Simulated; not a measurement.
Reactions of `OC#C[SeH]`.

Computed with an electronic-structure code on PBE0-D4/def2-TZVP structures; ΔE is electronic, products minus reactants. CBS: MP2 limit from def2 TZ/QZ plus the TZ coupled-cluster correction, frozen cores. This one scheme is used for every species. Double bonds are as drawn, so ΔE can hold a change between cis and trans. Functionals use def2-TZVPP. Elements past krypton have def2 core potentials. For In, Se outer-core shells are correlated without core-valence functions, which leaves a few kJ/mol of doubt a bond. Scalar relativity is left out up to krypton. Each species was taken in one conformer, which may not be the lowest.

```csv
reaction,r2SCAN-D4 (kJ/mol),ωB97M-V (kJ/mol),MP2/CBS(def2) (kJ/mol)
`OC#C[SeH]` + `[F][InH][Cl]` → `[F][In]([Cl])[SeH]` + `C#CO`,-139,-139,-152
`OC#C[SeH]` + `O/C=C\Cl` → `O/C=C(/Cl)[SeH]` + `C#CO`,30,26,20
`OC#C[SeH]` + `N[SiH](O)S` → `N[Si](O)(S)[SeH]` + `C#CO`,-112,-112,-119
`OC#C[SeH]` + H–F → `FC#C[SeH]` + H₂O,48,45,52
`OC#C[SeH]` + `C=CS` → `C=CSC#CO` + H₂Se,-16,-10,-11
`OC#C[SeH]` + `N[SiH2][AlH2]` → `N[SiH2][AlH][SeH]` + `C#CO`,-175,-171,-178
`OC#C[SeH]` + H₂Se → `[SeH][SeH]` + `C#CO`,-39,-42,-39
`OC#C[SeH]` + CH₃OH → `OC#CCO` + H₂Se,-22,-23,-17
```

(1) Give the CCSD(T)/CBS values in the same order. (Estimate.)

Largest T1 diagnostic: 0.015, for `[F][InH][Cl]`.

## Answers

(1) Computed: -149, 22, -116, 48, -9, -177, -42, -21 kJ/mol.

Wall times of runs on species here (2 to 10 atoms): PBE0-D4/def2-TZVPP single point (19 runs), 0.15 to 6 s each; PBE0-D4/def2-TZVP vibrational analysis (17 runs), 0.8 s to 2.4 min each. They ran on 2 to 4 threads of various AMD EPYC, Arm Neoverse and Intel Xeon processors (where recorded). Some hosts were shared with other jobs. The program was a development build.
